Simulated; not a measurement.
Question: Coulomb parameter of the 5f shell of neutral curium in the model configuration [Rn] 5f5 6d1 7s2 7p2, as a second difference U = [E(n + 0.5) + E(n - 0.5) - 2 E(n)] / (0.5)^2 with all orbitals relaxed. "Bare": the charge of the atom changes with n. "Screened": the 7p shell takes up the change at fixed total charge, which measures U(5f,5f) + U(7p,7p) - 2 U(5f,7p). Method: Dirac Kohn-Sham, PBE, spin-unpolarised, spherical densities, point nucleus; open shells are shared between the two j in proportion to 2j + 1; computed with a radial shooting solver on a logarithmic mesh with Libxc functionals. Estimate both.

Answer: U(bare) = 12.168 eV, U(screened by 7p) = 6.257 eV. The step up makes a negative ion, whose loosely bound charge lowers the bare value.

Cost: 5 timed runs behind this needed 0.18 to 0.19 s of wall time each (median 0.19 s), on one thread (processor not recorded).
